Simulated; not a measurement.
**One reagent, a row of partners**

Four-centre ligand exchange: SiNH₅ ([NH2][SiH3]) meets different reagents, and the same bond of it breaks. Each row is one chosen step, not always the lowest open to these reactants.

Gas-phase electronic energies, without zero-point energy, by CCSD(T) at an estimated basis limit (MP2 extrapolated from triple and quadruple zeta, plus CCSD(T) − MP2 in triple zeta); the program, def2-TZVPP and QZVPP, frozen cores, on PBE0-D4/def2-TZVP structures. Extrapolation: Hartree–Fock as exp(−7.88 √X), correlation as X^−2.97. All energies, in kcal/mol, count from the separated reactants, without counterpoise correction; the start and end structures are the complexes reached by relaxing down from the saddle, and deeper ones may exist. Brackets give SMILES, or, where every atom is bracketed, only which atoms are joined. Steps whose reference was doubtful or whose search ended elsewhere are left out.

| reactants | products | broken | formed | start structure | saddle | end structure | saddle by PBE0-D4/TZ |
| --- | --- | --- | --- | --- | --- | --- | --- |
| SiNH₅ ([NH2][SiH3]) + HF | SiH₃F ([F][SiH3]) + NH₃ | F–H, N–Si | F–Si, H–N | -9.80 | 8.24 | -23.34 | 4.20 |
| SiNH₅ ([NH2][SiH3]) + HCl | SiH₃Cl ([SiH3][Cl]) + NH₃ | Cl–H, N–Si | Cl–Si, H–N | -6.11 | ? | -15.29 | -2.12 |
| SiNH₅ ([NH2][SiH3]) + H₂O | SiH₄O ([OH][SiH3]) + NH₃ | H–O, N–Si | H–N, O–Si | -4.93 | 22.03 | -12.12 | 17.33 |
| SiNH₅ ([NH2][SiH3]) + H₂S | SiH₄S ([SiH3][SH]) + NH₃ | H–S, N–Si | H–N, S–Si | -2.67 | 19.05 | -6.98 | 14.17 |
| SiNH₅ ([NH2][SiH3]) + CH₅N ([CH3][NH2]) | CH₇NSi ([CH3][NH][SiH3]) + NH₃ | H–N, N–Si | H–N, N–Si | -2.81 | 30.89 | -3.13 | 25.78 |

Question: Fit a straight line of the saddle against the PBE0-D4 saddle to the 4 complete rows, and use it to predict the missing value.

Answer: Means: x̄ = 15.37, ȳ = 20.05. Σ(x − x̄)(y − ȳ) = 249.8 and Σ(x − x̄)² = 238.4, so the slope is 1.048 (correlation 1.00). For x = -2.12: y = 20.05 + 1.048 × (-2.12 − (15.37)) = 1.72 kcal/mol. The calculation gives 1.13 kcal/mol, so the line misses by 0.59 kcal/mol (this x lies outside the fitted range).

Above its own start structure that saddle lies 7.24 kcal/mol.

Question: How do the PBE0-D4 saddles lie against the coupled-cluster estimate?

Answer: All lower, by 3.25 to 5.11 kcal/mol.

The T1 diagnostic stays at or below 0.012.

For scale, one of the runs: CCSD(T)/def2-TZVPP, 275 basis functions, launched by `dft run in.yaml --threads 8 --pin off --events-out ev --progress --plain --max-ram 19148MiB`. Time: 110 s of wall clock on 8 CPU threads of an Arm Neoverse V1; the host was shared. Peak host memory: 7.5 GiB.
